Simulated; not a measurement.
Values are calculated unless marked as measured or tabulated.
Pa4+, configuration [Rn] 5f1 (the NIST ground configuration).

Code: a radial shooting solver on a logarithmic mesh with Libxc functionals. Model: scalar-relativistic Kohn-Sham, PBE, spin-polarised, spherical densities, finite nucleus; open shells are filled with parallel spins first (spin-orbit coupling, left out, can overturn this in heavy ions); Fermi nuclear charge, rms radius 5.6995 fm.

Energy parts (Ry):
part                        energy
total                  -54376.2382
kinetic                 63585.9127
electron-nucleus      -137083.1105
Hartree                 20043.5297
exchange-correlation     -922.5701

Orbitals (lengths in bohr, moments of r in powers of bohr; r(90%) holds 90 % of the orbital's charge):
orbital,occ.,eigenvalue (Ry),<1/r>,r(90%),<r^2>,<r>
1s up,1,-8299.944,120.2,0.0257,0.0002701,0.01388
1s down,1,-8299.944,120.2,0.0257,0.0002701,0.01388
2s up,1,-1547.872,28.33,0.0910,0.004041,0.05827
2s down,1,-1547.872,28.33,0.0910,0.004041,0.05827
2p up,3,-1292.092,23.82,0.0885,0.003591,0.05412
2p down,3,-1292.092,23.82,0.0885,0.003591,0.05412
3s up,1,-391.4444,10.46,0.221,0.02588,0.1503
3s down,1,-391.4378,10.46,0.221,0.02588,0.1503
3p up,3,-320.1912,9.182,0.231,0.02762,0.1543
3p down,3,-320.1844,9.182,0.231,0.02762,0.1543
3d up,5,-257.1027,8.530,0.217,0.02299,0.1403
3d down,5,-257.0974,8.530,0.217,0.02299,0.1403
4s up,1,-101.0931,4.559,0.466,0.1199,0.3260
4s down,1,-101.0887,4.558,0.466,0.1199,0.3260
4p up,3,-77.79042,4.023,0.506,0.1395,0.3506
4p down,3,-77.78680,4.023,0.506,0.1395,0.3506
4d up,5,-53.90942,3.634,0.539,0.1526,0.3642
4d down,5,-53.90552,3.634,0.539,0.1526,0.3642
4f up,7,-28.46989,3.287,0.562,0.1538,0.3622
4f down,7,-28.46356,3.287,0.562,0.1538,0.3621
5s up,1,-24.43824,2.044,0.962,0.5196,0.6820
5s down,1,-24.41554,2.046,0.962,0.5191,0.6817
5p up,3,-17.28200,1.767,1.09,0.6600,0.7671
5p down,3,-17.25082,1.769,1.09,0.6591,0.7666
5d up,5,-9.63216,1.463,1.31,0.9249,0.9029
5d down,5,-9.59123,1.464,1.31,0.9234,0.9021
5f up,1,-2.81318,0.9428,2.17,2.272,1.383
5f down,0,-2.76808,0.9406,2.18,2.293,1.388
6s up,1,-5.99725,0.8908,2.08,2.429,1.477
6s down,1,-5.95143,0.8891,2.09,2.437,1.480
6p up,3,-4.18292,0.7318,2.51,3.470,1.764
6p down,3,-4.14626,0.7292,2.51,3.490,1.769

The highest occupied level is 5f up at -38.275 eV. The electron density at the nucleus is 6.298e+06 e/bohr^3 (large components only). For comparison, the ionisation energy in NIST's Atomic Spectra Database is 44.3 eV (theoretical). In exact Kohn-Sham theory the highest level is minus the ionisation energy, but local and semilocal functionals leave it too shallow, through self-interaction and a potential that decays too fast; potentials with the right tail come closer. Spin moment in Bohr magnetons: 1.

Run time: the calculation behind this needed 0.34 s (wall time) on one thread (processor not recorded).
